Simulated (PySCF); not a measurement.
Choosing a molecule for a target property.

Each SMILES stands for a single optimised conformer of the isolated species, non-relativistic unless stated. Electronic properties by PySCF.

The conformers computed, where there is a choice (atom-mapped SMILES and torsion angles):
- `[CH2:1]=[CH:2]/[CH:3]=[CH:4]/[CH:5]=[CH:6]/[O:7][CH:8]=[O:9]`: C1–C2–C3–C4 180°, C3–C4–C5–C6 180°, C5–C6–O7–C8 180°, C6–O7–C8–O9 0°
- `[CH3:1][O:2][C@@H:3]1[CH2:4][C@@H:5]1[C:6]#[C:7][CH:8]=[O:9]`: C1–O2–C3–C4 154°
- `[CH2:1]=[C:2]([C:3]#[C:4][CH:5]=[O:6])[CH2:7][Cl:8]`: C1–C2–C7–Cl8 107°

The conformers of `P[SiH]1N[SiH2]N[SiH2]N1` aren't listed.

Problem. Wanted: smallest rotational constant below 0.67 GHz (GFN2-xTB) and HOMO–LUMO gap above 4.7 eV (PBE0/def2-SVPD), at GFN2-xTB geometries. Which candidate meets both?
A. `C(=C)(CCl)C#CC=O`
B. `C1[C@@H]([C@@H]1OC)C#CC=O`
C. `C1(C=C([C@@H]1F)C#N)=O`
D. `O=CO/C=C/C=C/C=C`

Solution. A. Computed values:
```
                  species  smallest rotational constant  HOMO–LUMO gap
         O=CO/C=C/C=C/C=C                     0.436 GHz        4.57 eV
         C(=C)(CCl)C#CC=O                     0.645 GHz        5.30 eV
C1[C@@H]([C@@H]1OC)C#CC=O                     0.702 GHz        5.66 eV
   C1(C=C([C@@H]1F)C#N)=O                     1.151 GHz        4.91 eV
```

Problem. Wanted: HOMO energy between -7.3 eV and -7 eV (PBE0/def2-SVPD) and lowest singlet excitation above 4 eV (TDDFT PBE0/def2-SVPD), at GFN2-xTB geometries. Which candidate meets both?
A. `C=C/C=C/C=C/OC=O`
B. `P[SiH]1N[SiH2]N[SiH2]N1`
C. `CO[C@@H]1C[C@@H]1C#CC=O`
D. `C=C(C#CC=O)CCl`
E. `C#CC(C)=C(C#C)C#C`
F. `N#CC1=CC(=O)[C@H]1F`

Solution. B. Computed values:
| species | HOMO energy | lowest singlet excitation |
| --- | --- | --- |
| N#CC1=CC(=O)[C@H]1F | -8.37 eV | 3.25 eV |
| C=C(C#CC=O)CCl | -7.94 eV | 3.56 eV |
| CO[C@@H]1C[C@@H]1C#CC=O | -7.45 eV | 3.82 eV |
| P[SiH]1N[SiH2]N[SiH2]N1 | -7.15 eV | 6.13 eV |
| C#CC(C)=C(C#C)C#C | -6.59 eV | 4.33 eV |
| C=C/C=C/C=C/OC=O | -6.29 eV | 4.45 eV |

Timing: 6 timed runs behind this (TDDFT PBE0/def2-SVPD; inputs of 10 to 17 atoms) needed 32 to 51 s of wall time each (median 35 s), on one thread of various AMD EPYC, Arm Neoverse and Intel Xeon processors. The hosts were shared with other jobs.
